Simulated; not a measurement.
Computed with an electronic-structure code on PBE0-D4/def2-TZVP structures; ΔE is electronic, products minus reactants. CBS: MP2 limit from def2 TZ/QZ plus the TZ coupled-cluster correction, frozen cores. This one scheme is used for every species. DFT in def2-TZVPP. B3LYP here is the variant with VWN-RPA as its local correlation; programs differ in this. For Ga outer-core shells are correlated without core-valence functions, which leaves a few kJ/mol of doubt a bond. Scalar relativity is left out up to krypton. Each species was taken in one conformer, which may not be the lowest.

`[CH3][Ga]([SiH3])[SH]` + CH₃OH → `C[O][Ga]([CH3])[SH]` + SiH₄  (cleavage of the Ga–Si bond)

```tsv
level	ΔE (kJ/mol)
B3LYP	-40.5
HF/CBS(def2)	-55.0
```

Q: What does CCSD(T)/CBS give? (An estimate is asked.)

A: Computed: -41.3 kJ/mol. The listed levels differ from it by 0.8, -13.7 kJ/mol.

Largest T1 diagnostic among the species: 0.013.

CCSD(T)/CBS has its own doubt, a few kJ/mol and more with outer-core shells, so smaller differences from it don't rank the levels.

Wall times of runs on species here: PBE0-D4/def2-TZVP vibrational analysis (3 runs), 9 s to 3.4 min each. They ran on 2 threads (processor not recorded), plus one NVIDIA H100 GPU for one of the runs. Some shared GPUs; development build.
